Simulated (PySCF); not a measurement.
Bonds (- single, = double, # triple, : aromatic): F1-C2 1.378 Å, C2-C3 1.489 Å, C3=C4 1.326 Å, C4-F5 1.340 Å, C4-C6 1.504 Å, C6-N7 1.463 Å, N7-C8 1.467 Å, C8-C3 1.512 Å. C2 carries H9, H10; C6 carries H11, H12; N7 carries H13; C8 carries H14, H15.

Level of theory: GFN2-xTB geometry, PBE0/pcSseg-1 with gauge-including orbitals, in PySCF 2.14.0 with density-fitted response routines (single conformer, isolated molecule, no relativistic terms, equivalent nuclei averaged).

Scale: ¹³C (186.93 ppm) and ¹H (31.72 ppm) against TMS; ¹⁹F (170.95 ppm) against CFCl3; ¹⁵N (267.73 ppm) vs NH3 (reference shieldings calculated alike).

```tsv
atoms	nucleus	count	Hirshfeld charge	δ (ppm)
F5	¹⁹F	1	-0.08	?
H13	¹H	1	0.11	1.10
H9/H10	¹H	2	0.05	5.40
C3	¹³C	1	-0.05	121.3
C2	¹³C	1	0.02	?
H11/H12	¹H	2	0.05	3.85
N7	¹⁵N	1	-0.17	?
H14/H15	¹H	2	0.04	4.05
C8	¹³C	1	-0.03	55.1
F1	¹⁹F	1	-0.13	-253.4
C4	¹³C	1	0.08	170.7
C6	¹³C	1	-0.03	?
```

Question: Fill in the missing shifts.

Answer: 
- C2: 77.7 ppm, allylic sp3 CH2 bonded to F; deshielded by the electronegative neighbour
- C6: 55.3 ppm, allylic sp3 CH2 bonded to N; deshielded by the electronegative neighbour
- F5: -138.5 ppm, vinylic fluorine
- N7: 38.1 ppm, amine nitrogen

OH and NH positions are those of a molecule without intermolecular hydrogen bonds; in solution they move with solvent, concentration and temperature, and exchange usually removes their couplings. Shifts are as computed. Against solution values, carbons near 30 ppm lie about +3 ppm off and those near 130 ppm about +5 ppm. Of 1211 compounds with measured shifts, 218 miss one by over three times the rms of a fit or turn the order of signals round; such compounds aren't used in these exercises. Unscaled 19F shifts against computed CFCl3 carry errors that often reach 10 to 50 ppm. Experimental scales use liquid or dissolved standards, which lie at an offset from isolated NH3 (liquid NH3: subtract about 20 ppm).

Run time: the PBE0/pcSseg-1 NMR shielding run behind this (15 atoms in its input) needed 21 s of wall time on one thread of Arm Neoverse V1, with a peak memory of 0.76 GiB. The host was shared, so the time is rough.
